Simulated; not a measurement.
Si XII, configuration [He] 2s1. All-electron calculation, non-relativistic Kohn-Sham, TPSS, spin-polarised, spherical densities, point nucleus; open shells are filled with parallel spins first; meta-GGA in the generalised Kohn-Sham scheme. Program: a radial shooting solver on a logarithmic mesh with Libxc functionals.

Normalised radial functions P(r) = r R(r), r in bohr:

```
   r/bohr * 1s down (the largest magnitude, 2.7, reaches the edge; | marks zero)
 0.009589 |                *
   0.0119 |                    *
  0.01477 |                        *
  0.01848 |                             *
  0.02293 |                                  *
  0.02846 |                                       *
  0.03561 |                                            *
   0.0442 |                                                 *
  0.05485 |                                                    *
  0.06862 |                                                      *
  0.08517 |                                                     *
   0.1057 |                                                  *
   0.1312 |                                            *
   0.1641 |                                   *
   0.2037 |                         *
   0.2528 |                *
   0.3163 |        *
   0.3925 |   *
   0.4872 |*
   0.6095 *
   0.7564 *
   0.9388 *
    1.165 *
    1.458 *
    1.809 *
    2.245 *
    2.809 *
    3.486 *
```

1s down: eigenvalue -2281.6 eV, 0 radial nodes, <r> = 0.110 bohr, 90 % of the charge inside 0.197 bohr.

Timing: the calculation behind this took 0.26 s on one thread (processor not recorded).
